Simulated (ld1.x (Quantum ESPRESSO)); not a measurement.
**U: TM semilocal pseudisation with PBE, scalar-relativistic reference atom.**

ld1.x (Quantum ESPRESSO) 7.5 was run on this input:

```
&input
   title='U', zed=92., rel=1, dft='PBE', iswitch=3,
   config='[Rn] 5f3 6d1 7s2 7p0',
   nld=4, rlderiv=4.55, eminld=-4.0, emaxld=5.0, deld=0.02
 /
 &inputp
   pseudotype=1, tm=.true., lloc=0,
   nlcc=.true., new_core_ps=.true., rcore=0.75,
   file_pseudopw='U.pp', file_wfcaegen='ae.wfc', file_wfcncgen='nc.wfc'
 /
4
6P  2  1   6.00   0.00  2.65  2.65  0.0
6D  3  2   1.00   0.00  4.20  4.20  0.0
5F  4  3   3.00   0.00  1.40  1.40  0.0
7S  1  0   2.00   0.00  2.85  2.85  0.0
 &test
   configts(1)='5f3 6p6 6d1 7s2 7p0'
 /
```

Command:

```bash
ld1.x < U.in > U.out
```

Resulting log (shortened: banner, matrices, multipoles, cross overlaps and the repeated all-electron block are left out):

```
Program LD1 v.7.5
     --------------------------- All-electron run ----------------------------

     U
     scalar relativistic calculation

     atomic number is 92.00
     dft =PBE   lsd =0 sic =0 latt =0  beta=0.20 tr2=1.0E-14
     Exchange-correlation= PBE
                           (   1   4   3   4   0   0   0)
     mesh =1291 r(mesh) =  99.80432 a.u. xmin = -7.00 dx = 0.01250
     1 Ry =  13.60569312 eV, c = 137.03599908

     n l     nl                  e(Ry)          e(Ha)          e(eV)
     1 0     1S 1( 2.00)     -8533.9921     -4266.9960   -116110.8775
     2 0     2S 1( 2.00)     -1595.6238      -797.8119    -21709.5678
     2 1     2P 1( 6.00)     -1324.6349      -662.3175    -18022.5766
     3 0     3S 1( 2.00)      -402.8656      -201.4328     -5481.2661
     3 1     3P 1( 6.00)      -327.6829      -163.8414     -4458.3525
     4 0     4S 1( 2.00)      -102.6681       -51.3340     -1396.8701
     4 1     4P 1( 6.00)       -78.1238       -39.0619     -1062.9286
     3 2     3D 1(10.00)      -262.7084      -131.3542     -3574.3300
     5 0     5S 1( 2.00)       -22.8058       -11.4029      -310.2894
     5 1     5P 1( 6.00)       -15.2301        -7.6151      -207.2163
     4 2     4D 1(10.00)       -53.4993       -26.7496      -727.8950
     6 0     6S 1( 2.00)        -3.5175        -1.7588       -47.8585
     5 2     5D 1(10.00)        -7.2748        -3.6374       -98.9782
     4 3     4F 1(14.00)       -27.3988       -13.6994      -372.7802
     6 1     6P 1( 6.00)        -1.7080        -0.8540       -23.2387
     5 3     5F 1( 3.00)        -0.2456        -0.1228        -3.3418
     6 2     6D 1( 1.00)        -0.1709        -0.0855        -2.3253
     7 0     7S 1( 2.00)        -0.3112        -0.1556        -4.2336
     7 1     7P 1( 0.00)        -0.0845        -0.0422        -1.1493

     final scf error:  3.6E-15 reached in  33 iterations

     Etot =  -55958.130614 Ry,  -27979.065307 Ha, -761349.152877 eV

     Ekin =   65903.134796 Ry,   32951.567398 Ha,  896657.827872 eV
     Encl = -141740.367449 Ry,  -70870.183724 Ha,-1928475.942647 eV
     Eh   =   20822.796685 Ry,   10411.398343 Ha,  283308.581662 eV
     Exc  =    -943.694647 Ry,    -471.847323 Ha,  -12839.619764 eV

     normalization and overlap integrals

     s(1S/1S) =  1.000000  <r> =   0.0136  <r2> =    0.0003  r(max) =   0.0082
     s(2S/2S) =  1.000000  <r> =   0.0573  <r2> =    0.0039  r(max) =   0.0481
     s(2P/2P) =  1.000000  <r> =   0.0534  <r2> =    0.0035  r(max) =   0.0414
     s(3S/3S) =  1.000000  <r> =   0.1478  <r2> =    0.0250  r(max) =   0.1358
     s(3P/3P) =  1.000000  <r> =   0.1521  <r2> =    0.0269  r(max) =   0.1392
     s(4S/4S) =  1.000000  <r> =   0.3201  <r2> =    0.1156  r(max) =   0.3060
     s(4P/4P) =  1.000000  <r> =   0.3449  <r2> =    0.1350  r(max) =   0.3257
     s(3D/3D) =  1.000000  <r> =   0.1383  <r2> =    0.0224  r(max) =   0.1140
     s(5S/5S) =  1.000000  <r> =   0.6669  <r2> =    0.4969  r(max) =   0.6317
     s(5P/5P) =  1.000000  <r> =   0.7513  <r2> =    0.6332  r(max) =   0.7070
     s(4D/4D) =  1.000000  <r> =   0.3580  <r2> =    0.1474  r(max) =   0.3298
     s(6S/6S) =  1.000000  <r> =   1.4710  <r2> =    2.4165  r(max) =   1.3542
     s(5D/5D) =  1.000000  <r> =   0.8832  <r2> =    0.8857  r(max) =   0.8011
     s(4F/4F) =  1.000000  <r> =   0.3546  <r2> =    0.1472  r(max) =   0.2839
     s(6P/6P) =  1.000000  <r> =   1.8201  <r2> =    3.7309  r(max) =   1.6132
     s(5F/5F) =  1.000000  <r> =   1.4985  <r2> =    2.8566  r(max) =   1.0547
     s(6D/6D) =  1.000000  <r> =   3.2870  <r2> =   13.0207  r(max) =   2.4066
     s(7S/7S) =  1.000000  <r> =   4.0642  <r2> =   18.6888  r(max) =   3.5016
     s(7P/7P) =  1.000000  <r> =   6.1180  <r2> =   43.0587  r(max) =   4.9690

     ------------------------ End of All-electron run ------------------------

     --------------------- Generating NC pseudopotential ---------------------

      Generating local pot.: lloc=0, matching radius rcloc =   2.8500

      Computing core charge for nlcc:

       r > 0.75 : true rho core
      Core charge pseudized with two Bessel functions
      Integrated core pseudo-charge :  30.33

      Wfc   6P  rcut= 2.660  Using Troullier-Martins method

      Wfc   6D  rcut= 4.171  Using Troullier-Martins method

      Wfc   5F  rcut= 1.388  Using Troullier-Martins method

     ------------------- End of pseudopotential generation -------------------

     Computing logarithmic derivative in   4.52438

       Warning: n=3, l=1 expected 1 nodes, found 0
       Setting wfc to zero for this iteration
       (This warning will only be printed once per wavefunction)

     Computing logarithmic derivative in   4.52438
     Computing the partial wave expansion
       no projector for channel:   0
     R is outside the sphere for l=    1 j= 0.00
     R is outside the sphere for l=    2 j= 0.00
     R is outside the sphere for l=    3 j= 0.00

     ---------------------- Testing the pseudopotential ----------------------

     U
     scalar relativistic calculation

     atomic number is 92.00   valence charge is 12.00
     dft =PBE   lsd =0 sic =0 latt =0  beta=0.20 tr2=1.0E-14
     mesh =1291 r(mesh) =  99.80432 xmin = -7.00 dx = 0.01250

     n l     nl             e AE (Ry)        e PS (Ry)    De AE-PS (Ry)
     4 3     5F   1( 3.00)       -0.24562       -0.24557       -0.00005
     2 1     6P   1( 6.00)       -1.70801       -1.70801        0.00000
     3 2     6D   1( 1.00)       -0.17091       -0.17091        0.00000
     1 0     7S   1( 2.00)       -0.31116       -0.31116       -0.00000
     3 1     7P   1( 0.00)       -0.08447       -0.08447        0.00000

     eps = 4.0E-15  iter = 12

     Etot =  -55958.130614 Ry,  -27979.065307 Ha, -761349.152877 eV
     Etotps =  -157.131423 Ry,     -78.565711 Ha,   -2137.881916 eV

     Ekin =      44.667530 Ry,      22.333765 Ha,     607.732712 eV
     Encl =    -105.942490 Ry,     -52.971245 Ha,   -1441.421001 eV
     Ehrt =      60.838639 Ry,      30.419320 Ha,     827.751859 eV
     Ecxc =    -100.391708 Ry,     -50.195854 Ha,   -1365.898776 eV
     (Ecc =     -86.196413 Ry,     -43.098206 Ha,   -1172.761943 eV)
     Epseu=     -56.303395 Ry,     -28.151697 Ha,    -766.046710 eV

     ---------------------- End of pseudopotential test ----------------------
```

Generation and configuration tests took about 2.8 s on one core of a shared server CPU.

Transferability test of the new file with ld1.x, input:

```
&input
   title='U', zed=92., rel=1, dft='PBE', iswitch=2,
   config='[Rn] 5f3 6d1 7s2 7p0'
 /
 &test
   file_pseudo='U.pp', nconf=8,
   configts(1)='5f3 6p6 6d1 7s2 7p0',
   configts(2)='5f3 6p6 6d1 7s1 7p0',
   configts(3)='5f3 6p6 6d1 7s0 7p0',
   configts(4)='5f3 6p6 6d0 7s0 7p0',
   configts(5)='5f3 6p6 6d1 7s0 7p1',
   configts(6)='5f2 6p6 6d2 7s1 7p0',
   configts(7)='5f3 6p6 6d0 7s2 7p1',
   configts(8)='5f3 6p5 6d1 7s2 7p0'
 /
```

```bash
ld1.x < U.test.in > U.test.out
```

Pseudopotential blocks of its output, shortened (energy terms left out; the distinct warnings before each block abridged to one line each):

```
     Warning: n=3, l=1 expected 1 nodes, found 0
     ---------------------- Testing the pseudopotential ----------------------

     n l     nl             e AE (Ry)        e PS (Ry)    De AE-PS (Ry)
     4 3     5F   1( 3.00)       -0.24562       -0.24557       -0.00005
     2 1     6P   1( 6.00)       -1.70801       -1.70801        0.00000
     3 2     6D   1( 1.00)       -0.17091       -0.17091        0.00000
     1 0     7S   1( 2.00)       -0.31116       -0.31116       -0.00000
     3 1     7P   1( 0.00)       -0.08447       -0.08447        0.00000

     eps = 4.6E-15  iter = 16

     Etot =  -55958.130614 Ry,  -27979.065307 Ha, -761349.152877 eV
     Etotps =  -157.131423 Ry,     -78.565711 Ha,   -2137.881921 eV

     ---------------------- End of pseudopotential test ----------------------

          ---------------------- Testing the pseudopotential ----------------------

     n l     nl             e AE (Ry)        e PS (Ry)    De AE-PS (Ry)
     4 3     5F   1( 3.00)       -0.68921       -0.68455       -0.00466
     2 1     6P   1( 6.00)       -2.15432       -2.15131       -0.00301
     3 2     6D   1( 1.00)       -0.57868       -0.57799       -0.00069
     1 0     7S   1( 1.00)       -0.68279       -0.68314        0.00035
     3 1     7P   1( 0.00)       -0.39231       -0.39231        0.00000

     eps = 2.9E-15  iter = 16

     Etot =  -55957.637737 Ry,  -27978.818868 Ha, -761342.446931 eV
     Etotps =  -156.638167 Ry,     -78.319083 Ha,   -2131.170827 eV
     dEtot_ae =       0.492878 Ry
     dEtot_ps =       0.493256 Ry,   Delta E=      -0.000378 Ry

     ---------------------- End of pseudopotential test ----------------------

          ---------------------- Testing the pseudopotential ----------------------

     n l     nl             e AE (Ry)        e PS (Ry)    De AE-PS (Ry)
     4 3     5F   1( 3.00)       -1.20052       -1.19206       -0.00847  !
     2 1     6P   1( 6.00)       -2.66632       -2.66187       -0.00445
     3 2     6D   1( 1.00)       -1.04224       -1.04213       -0.00011
     1 0     7S   1( 0.00)       -1.09575       -1.09886        0.00311
     3 1     7P   1( 0.00)       -0.74369       -0.74369        0.00000

     eps = 2.8E-15  iter = 12

     Etot =  -55956.752231 Ry,  -27978.376116 Ha, -761330.399020 eV
     Etotps =  -155.750824 Ry,     -77.875412 Ha,   -2119.097913 eV
     dEtot_ae =       1.378383 Ry
     dEtot_ps =       1.380599 Ry,   Delta E=      -0.002216 Ry

     ---------------------- End of pseudopotential test ----------------------

          ---------------------- Testing the pseudopotential ----------------------

     n l     nl             e AE (Ry)        e PS (Ry)    De AE-PS (Ry)
     4 3     5F   1( 3.00)       -1.89015       -1.87414       -0.01602  !
     2 1     6P   1( 6.00)       -3.34492       -3.33752       -0.00740  !
     3 2     6D   1( 0.00)       -1.63576       -1.63403       -0.00173
     1 0     7S   1( 0.00)       -1.60496       -1.61270        0.00774  !
     3 1     7P   1( 0.00)       -1.17150       -1.17150        0.00000

     eps = 7.7E-15  iter = 11

     Etot =  -55955.418520 Ry,  -27977.709260 Ha, -761312.252957 eV
     Etotps =  -154.417557 Ry,     -77.208779 Ha,   -2100.957895 eV
     dEtot_ae =       2.712094 Ry
     dEtot_ps =       2.713866 Ry,   Delta E=      -0.001772 Ry

     ---------------------- End of pseudopotential test ----------------------

          BEWARE! Errors in PS-KS equations
     ---------------------- Testing the pseudopotential ----------------------

     n l     nl             e AE (Ry)        e PS (Ry)    De AE-PS (Ry)
     4 3     5F   1( 3.00)       -0.78577       -1.19206        0.40629  !
     2 1     6P   1( 6.00)       -2.25156       -2.66187        0.41031  !
     3 2     6D   1( 1.00)       -0.65315       -1.04213        0.38898  !
     1 0     7S   1( 0.00)       -0.74108       -0.46949       -0.27158  !
     3 1     7P   1( 1.00)       -0.44395       -0.44395        0.00000

     eps = 5.5E-15  iter = 19

     Etot =  -55957.343855 Ry,  -27978.671928 Ha, -761338.448471 eV
     Etotps =  -156.194769 Ry,     -78.097385 Ha,   -2125.138098 eV
     dEtot_ae =       0.786759 Ry
     dEtot_ps =       0.936654 Ry,   Delta E=      -0.149894 Ry

     ---------------------- End of pseudopotential test ----------------------

          ---------------------- Testing the pseudopotential ----------------------

     n l     nl             e AE (Ry)        e PS (Ry)    De AE-PS (Ry)
     4 3     5F   1( 2.00)       -0.92198       -0.92551        0.00353
     2 1     6P   1( 6.00)       -2.31644       -2.31771        0.00127
     3 2     6D   1( 2.00)       -0.65296       -0.64683       -0.00613  !
     1 0     7S   1( 1.00)       -0.72292       -0.71983       -0.00309
     3 1     7P   1( 0.00)       -0.41130       -0.41130        0.00000

     eps = 9.8E-15  iter = 21

     Etot =  -55957.445943 Ry,  -27978.722972 Ha, -761339.837452 eV
     Etotps =  -156.447779 Ry,     -78.223890 Ha,   -2128.580477 eV
     dEtot_ae =       0.684671 Ry
     dEtot_ps =       0.683644 Ry,   Delta E=       0.001028 Ry

     ---------------------- End of pseudopotential test ----------------------

          Warning: convergence not achieved
     ---------------------- Testing the pseudopotential ----------------------

     n l     nl             e AE (Ry)        e PS (Ry)    De AE-PS (Ry)
     4 3     5F   1( 3.00)       -0.42192       -1.26242        0.84051  !
     2 1     6P   1( 6.00)       -1.88262       -2.75129        0.86867  !
     3 2     6D   1( 0.00)       -0.29298       -0.38088        0.08790  !
     1 0     7S   1( 2.00)       -0.40299       -0.00000       -0.40299  !
     3 1     7P   1( 1.00)       -0.14391       -0.14391        0.00000

     eps = 1.5E-01  iter =201

     Etot =  -55958.013485 Ry,  -27979.006743 Ha, -761347.559252 eV
     Etotps =  -152.829092 Ry,     -76.414546 Ha,   -2079.345729 eV
     dEtot_ae =       0.117129 Ry
     dEtot_ps =       4.302331 Ry,   Delta E=      -4.185202 Ry

     ---------------------- End of pseudopotential test ----------------------

          ---------------------- Testing the pseudopotential ----------------------

     n l     nl             e AE (Ry)        e PS (Ry)    De AE-PS (Ry)
     4 3     5F   1( 3.00)       -0.94122       -0.93690       -0.00432
     2 1     6P   1( 5.00)       -2.37258       -2.36921       -0.00338
     3 2     6D   1( 1.00)       -0.71122       -0.70502       -0.00620  !
     1 0     7S   1( 2.00)       -0.76981       -0.76556       -0.00425
     3 1     7P   1( 0.00)       -0.44131       -0.44131        0.00000

     eps = 7.3E-16  iter = 22

     Etot =  -55956.102920 Ry,  -27978.051460 Ha, -761321.564694 eV
     Etotps =  -155.101793 Ry,     -77.550897 Ha,   -2110.267399 eV
     dEtot_ae =       2.027694 Ry
     dEtot_ps =       2.029630 Ry,   Delta E=      -0.001936 Ry

     ---------------------- End of pseudopotential test ----------------------
```
